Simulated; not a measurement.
A nudged elastic band was laid between two geometries of C$_{2}$H$_{5}$AlS (9 atoms, charge 0, multiplicity 1).

Method: RKS PBE0-D4/def2-SVP.

* movable images: 5
* climbing image: yes
* spring: 5.0 eV/Å²
* optimiser: quadratic models (default)
* start path: through a guess of the saddle point
* force threshold: 0.05 eV/Å
* iteration limit: 60
* end points: relaxed

Image 0:

```xyz
9
Properties=species:S:1:pos:R:3
C -0.362 1.531 -0.960
Al 0.016 -0.204 -0.184
C 0.398 -1.420 1.256
S 0.324 -2.295 -0.451
H -0.536 1.465 -2.044
H -1.253 1.979 -0.491
H 0.481 2.220 -0.787
H 1.394 -1.517 1.709
H -0.375 -1.805 1.934
```

Image 6:

```xyz
9
Properties=species:S:1:pos:R:3
C -0.374 1.572 -0.954
Al -0.335 -0.010 0.167
C -0.389 -1.420 1.251
S 0.948 -2.033 0.185
H -0.476 1.295 -2.015
H -1.222 2.222 -0.686
H 0.553 2.155 -0.841
H 2.135 -1.751 0.834
H -0.753 -2.076 2.041
```

Question: What changes between the two ends?

Answer: Bonds broken: C3–H8. Bonds formed: S4–H8.

Question: Give the energies along the band, and the barrier.

Answer: The forces met the threshold. The highest image is number 4 of 0 to 6, 312.2 kJ/mol above the first end and 110.0 kJ/mol above the last; the last end lies 202.3 kJ/mol above the first. Neighbouring images differ by up to 1.6 eV, so the band resolves the path poorly. A vibrational analysis at the climbing image gives one clearly imaginary mode, 967i cm⁻¹: a first-order saddle point. The orbitals stay closed-shell, which can raise the energy where a bond breaks towards radicals; this wasn't checked here.

| image | path coordinate (Å) | energy (kJ/mol) | C3–H8 (Å) | S4–H8 (Å) |
| --- | --- | --- | --- | --- |
| 0 | 0.00 | 0.0 | 1.10 | 2.53 |
| 1 | 0.52 | 0.1 | 1.10 | 2.53 |
| 2 | 1.03 | 27.6 | 1.09 | 2.27 |
| 3 | 1.55 | 186.5 | 1.22 | 1.78 |
| 4 | 2.07 | 312.2 | 1.79 | 1.39 |
| 5 | 2.65 | 240.7 | 2.25 | 1.33 |
| 6 | 3.24 | 202.3 | 2.58 | 1.38 |

Question: What is the geometry of the highest image?

Answer: 
```xyz
9
Properties=species:S:1:pos:R:3:forces:R:3
C -0.345 1.517 -0.951 0.00 0.00 0.00
Al -0.161 -0.114 0.081 -0.01 0.00 0.00
C -0.157 -1.212 1.548 0.00 0.01 0.02
S 1.104 -2.016 -0.207 0.00 0.00 0.00
H -0.757 1.300 -1.950 0.00 0.00 0.00
H -1.011 2.240 -0.456 0.00 0.00 0.00
H 0.638 1.991 -1.094 0.00 0.00 0.00
H 1.503 -1.685 1.078 0.01 0.00 -0.01
H -0.725 -2.068 1.934 -0.01 0.00 -0.01
```

The band took 18 iterations and about 4 core-minutes.

Time of the run: 2.1 min on 2 threads of Intel(R) Xeon(R) Platinum 8488C (Sapphire Rapids), on a shared host, peak memory 0.2 GiB.
